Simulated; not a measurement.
`N=C(O)[CH2][SnH3]` and `N=C(O)Cl` differ in one atom or group.

PBE0-D4/def2-TZVP geometries, multiplicity 1. Each molecule was computed in one conformer, which needn't be the lowest.

Elements past krypton have def2 core potentials.

```csv
property,`N=C(O)[CH2][SnH3]`
LUMO energy (PBE0/def2-TZVPP) / eV,-0.18
HOMO energy (ωB97M-V/def2-TZVPP) / eV,-9.87
size of the dipole moment (ωB97M-V/def2-TZVPP) / D,1.56
size of the dipole moment (PBE/def2-TZVPP) / D,1.41
HOMO–LUMO gap (PBE0/def2-TZVPP) / eV,7.46
size of the dipole moment (B3LYP/def2-TZVPP) / D,1.52
```

Task: What does the change do to each property? (Best estimate.)

Result: The calculation gave: 
| property | `N=C(O)Cl` | shift |
| --- | --- | --- |
| LUMO energy (PBE0/def2-TZVPP) / eV | 0.14 | 0.32 |
| HOMO energy (ωB97M-V/def2-TZVPP) / eV | -10.76 | -0.89 |
| size of the dipole moment (ωB97M-V/def2-TZVPP) / D | 0.39 | -1.17 |
| size of the dipole moment (PBE/def2-TZVPP) / D | 0.49 | -0.92 |
| HOMO–LUMO gap (PBE0/def2-TZVPP) / eV | 8.62 | 1.16 |
| size of the dipole moment (B3LYP/def2-TZVPP) / D | 0.43 | -1.09 |

With PBE0 the HOMO falls by 0.84 eV and the LUMO rises by 0.32 eV, so the gap widens by about 1.16 eV. PBE moves the HOMO by -0.72 eV and ωB97M-V by -0.89 eV. The zero-point energy changes by -124.6 kJ/mol with -18 modes. Dipoles are sizes alone; their direction can turn.

B3LYP here is the variant with VWN-RPA as its local correlation; programs differ in this.

Positive LUMOs are unbound, so they and the gaps depend on the basis.

Wall-clock times of runs on species here (6 to 12 atoms): PBE0-D4/def2-TZVPP single point (2 runs), 2 to 3.7 s each; B97M-V/def2-TZVPP single point (2 runs), 6 to 9.5 s each; wB97M-V/def2-TZVPP single point (2 runs), 7.5 to 13 s each; PBE0-D4/def2-TZVP relaxation (2 runs), 20 to 82 s each; PBE0-D4/def2-TZVP vibrational analysis (2 runs), 58 s to 4 min each. They ran on 2 to 4 threads of Arm Neoverse V1 or Intel Xeon Platinum 8175M. The hosts were shared, and the program was a development build.
